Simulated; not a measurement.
Neutral meitnerium inside a hard spherical wall (all orbitals vanish at R), configuration held at [Rn] 5f14 6d7 7s2 and not refilled when levels cross. Calculated with a radial shooting solver on a logarithmic mesh with Libxc functionals: scalar-relativistic Kohn-Sham, LDA (Slater exchange, VWN5 correlation), spin-unpolarised, spherical densities, point nucleus. Eigenvalues in eV, with the zero of energy where the potential of the charges vanishes at infinity; a dash marks a level that is unbound or too diffuse for the functional's potential to be trusted. A positive occupied level is held by the wall or, in an anion where self-interaction has pushed it up, behind a barrier. The pressure on the wall is -dE/dV.

R (bohr)  E (hartree)  kinetic (hartree)    e(6p)    e(5f)   e(7s)   e(6d)  e(7p, empty)  e(7d, empty)  pressure (GPa)
free      -43681.2313          57310.064  -50.841  -50.000  -8.430  -6.080        -1.132             -               0
15        -43681.2313          57310.064  -50.841  -50.000  -8.430  -6.080        -1.127         1.504        < 0.0001
12        -43681.2313          57310.064  -50.840  -49.999  -8.430  -6.079        -1.101         2.171        < 0.0001
10        -43681.2312          57310.065  -50.834  -49.993  -8.425  -6.074        -1.019         3.043         0.00238
7         -43681.2257          57310.122  -50.588  -49.739  -8.223  -5.855        -0.166         6.817           0.395
4         -43680.7232          57313.015  -44.327  -42.944  -1.488   0.024        12.745        33.596             118
3.5       -43680.0851          57316.076  -40.042  -38.083   4.602   4.548        22.973        50.356             366
2.5       -43674.0147          57342.487  -18.888  -13.843  47.268  31.132        87.310        139.18            5600
1.5       -43592.5536          57649.601   128.23   107.96  394.75  226.84        518.75        637.46          284000

Time and hardware: 9 timed runs behind this took 0.25 to 0.3 s of wall time each (median 0.28 s), on one thread (processor not recorded).
